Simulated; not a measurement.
A structure relaxed at PBE-D4/def2-SVP, charge 0, doublet:

```tsv
atom	x (Å)	y (Å)	z (Å)
Cu1	-0.852	-0.011	0.821
O2	-2.443	2.248	-0.876
H3	-2.655	1.319	-1.124
H4	-1.455	2.233	-0.966
O5	-2.268	1.298	1.530
H6	-2.443	1.836	0.672
H7	-1.754	1.888	2.116
O8	0.130	1.546	-0.397
C9	1.329	1.899	-0.178
C10	2.016	2.725	-1.244
C11	2.047	1.585	1.017
C12	1.484	0.978	2.146
C13	2.359	0.836	3.413
F14	1.800	1.520	4.436
F15	3.615	1.307	3.242
F16	2.447	-0.458	3.774
O17	0.304	0.525	2.329
H18	1.474	3.687	-1.364
H19	1.945	2.198	-2.217
H20	3.077	2.938	-1.015
H21	3.093	1.905	1.092
O22	-2.102	-0.507	-0.632
C23	-1.992	-1.532	-1.394
C24	-3.036	-1.648	-2.479
C25	-0.983	-2.517	-1.287
C26	0.052	-2.472	-0.337
C27	1.117	-3.595	-0.350
F28	2.328	-3.070	-0.627
F29	0.856	-4.547	-1.275
F30	1.180	-4.191	0.855
O31	0.265	-1.607	0.565
H32	-2.952	-0.777	-3.163
H33	-4.047	-1.603	-2.026
H34	-2.936	-2.577	-3.068
H35	-0.999	-3.358	-1.991
```

Task: Give its formula.

Result: C10H12CuF6O6.

Task: Summarise the bond lengths by kind (pairs closer than 1.2 times the sum of covalent radii, bridged metal pairs left out).

Result: 8 × C–C 1.40 to 1.55 Å; 6 × C–F 1.35 Å; 5 × Cu–O 1.97 to 2.21 Å; 4 × C–O 1.27 to 1.28 Å; 8 × C–H 1.10 to 1.11 Å; 4 × H–O 0.98 to 1.03 Å. The metal has 5 neighbours: O 2.05 Å, O 2.21 Å, O 1.97 Å, O 1.98 Å, O 1.97 Å.

In the doublet geometry the species has come apart into loosely held pieces.

The PBE-D4/def2-SVP relaxation behind this (35 atoms in its input) needed 5.9 min (wall time) on one NVIDIA H100 GPU, with 2 threads of AMD EPYC 7R13. Launch command: `dft run in.yaml --threads 2 --pin off --events-out ev --progress --plain --max-ram 32768MiB --backend cuda --devices 0, --max-vram 18GiB`. The host and GPU were shared, so the time is rough. The program was a development build.
